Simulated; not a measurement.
La II, 56 electrons, occupied as [Xe] 5d(up 1.75, down 0.25) (fractional occupations, a model configuration).

Method: scalar-relativistic Kohn-Sham, r2SCAN, spin-polarised, spherical densities, finite nucleus; meta-GGA in the generalised Kohn-Sham scheme; Fermi nuclear charge, rms radius 4.855 fm; computed with a radial shooting solver on a logarithmic mesh with Libxc functionals.

Energy parts (eV):
total: -231126.76
kinetic: 244471.57
electron-nucleus: -559082.01
Hartree: 89025.14
exchange-correlation: -5541.46

Orbitals (lengths in bohr, moments of r in powers of bohr; r(90%) holds 90 % of the orbital's charge):
[
 {"orbital": "1s up", "occ.": "1", "eigenvalue (eV)": "-38817.37", "<r^2>": "0.0008541", "<1/r>": "62.01", "r(90%)": "0.0452"},
 {"orbital": "1s down", "occ.": "1", "eigenvalue (eV)": "-38817.38", "<r^2>": "0.0008541", "<1/r>": "62.01", "r(90%)": "0.0452"},
 {"orbital": "2s up", "occ.": "1", "eigenvalue (eV)": "-6201.305", "<r^2>": "0.01362", "<1/r>": "14.29", "r(90%)": "0.166"},
 {"orbital": "2s down", "occ.": "1", "eigenvalue (eV)": "-6201.242", "<r^2>": "0.01362", "<1/r>": "14.29", "r(90%)": "0.166"},
 {"orbital": "2p up", "occ.": "3", "eigenvalue (eV)": "-5555.156", "<r^2>": "0.01085", "<1/r>": "13.55", "r(90%)": "0.153"},
 {"orbital": "2p down", "occ.": "3", "eigenvalue (eV)": "-5555.113", "<r^2>": "0.01085", "<1/r>": "13.55", "r(90%)": "0.153"},
 {"orbital": "3s up", "occ.": "1", "eigenvalue (eV)": "-1336.446", "<r^2>": "0.09259", "<1/r>": "5.187", "r(90%)": "0.418"},
 {"orbital": "3s down", "occ.": "1", "eigenvalue (eV)": "-1336.436", "<r^2>": "0.09258", "<1/r>": "5.187", "r(90%)": "0.418"},
 {"orbital": "3p up", "occ.": "3", "eigenvalue (eV)": "-1128.905", "<r^2>": "0.09273", "<1/r>": "4.909", "r(90%)": "0.424"},
 {"orbital": "3p down", "occ.": "3", "eigenvalue (eV)": "-1128.890", "<r^2>": "0.09273", "<1/r>": "4.909", "r(90%)": "0.424"},
 {"orbital": "3d up", "occ.": "5", "eigenvalue (eV)": "-831.0250", "<r^2>": "0.07970", "<1/r>": "4.646", "r(90%)": "0.406"},
 {"orbital": "3d down", "occ.": "5", "eigenvalue (eV)": "-830.9854", "<r^2>": "0.07970", "<1/r>": "4.646", "r(90%)": "0.406"},
 {"orbital": "4s up", "occ.": "1", "eigenvalue (eV)": "-275.6958", "<r^2>": "0.4828", "<1/r>": "2.145", "r(90%)": "0.939"},
 {"orbital": "4s down", "occ.": "1", "eigenvalue (eV)": "-275.6206", "<r^2>": "0.4830", "<1/r>": "2.145", "r(90%)": "0.939"},
 {"orbital": "4p up", "occ.": "3", "eigenvalue (eV)": "-207.8010", "<r^2>": "0.5457", "<1/r>": "1.980", "r(90%)": "1.01"},
 {"orbital": "4p down", "occ.": "3", "eigenvalue (eV)": "-207.7350", "<r^2>": "0.5459", "<1/r>": "1.980", "r(90%)": "1.01"},
 {"orbital": "4d up", "occ.": "5", "eigenvalue (eV)": "-109.2337", "<r^2>": "0.6837", "<1/r>": "1.722", "r(90%)": "1.15"},
 {"orbital": "4d down", "occ.": "5", "eigenvalue (eV)": "-109.1673", "<r^2>": "0.6836", "<1/r>": "1.722", "r(90%)": "1.15"},
 {"orbital": "5s up", "occ.": "1", "eigenvalue (eV)": "-43.8230", "<r^2>": "2.801", "<1/r>": "0.8349", "r(90%)": "2.27"},
 {"orbital": "5s down", "occ.": "1", "eigenvalue (eV)": "-43.3839", "<r^2>": "2.761", "<1/r>": "0.8415", "r(90%)": "2.25"},
 {"orbital": "5p up", "occ.": "3", "eigenvalue (eV)": "-27.2017", "<r^2>": "3.788", "<1/r>": "0.7119", "r(90%)": "2.67"},
 {"orbital": "5p down", "occ.": "3", "eigenvalue (eV)": "-26.4849", "<r^2>": "3.699", "<1/r>": "0.7213", "r(90%)": "2.64"},
 {"orbital": "5d up", "occ.": "1.75", "eigenvalue (eV)": "-7.3752", "<r^2>": "9.626", "<1/r>": "0.4544", "r(90%)": "4.45"},
 {"orbital": "5d down", "occ.": "0.25", "eigenvalue (eV)": "-6.1270", "<r^2>": "10.13", "<1/r>": "0.4543", "r(90%)": "4.62"}
]

The highest occupied level is 5d down at -6.127 eV. Summed over all electrons, <r^2> = 60.11 bohr^2, which gives a Langevin (diamagnetic) susceptibility term of -47.6 x 10^-6 cm^3/mol. The electron density at the nucleus is 3.646e+05 e/bohr^3 (large components only). The spin density at the nucleus is -2.754 e/bohr^3 (1s 0.023, 2s -0.231, 3s 0.025, 4s 0.358, 5s -2.930). The density falls to 0.001 e/bohr^3 at r = 4.39 bohr. Spin moment in Bohr magnetons: 1.5.

Run time: the run behind this took 0.27 s (wall time) on one thread (processor not recorded).
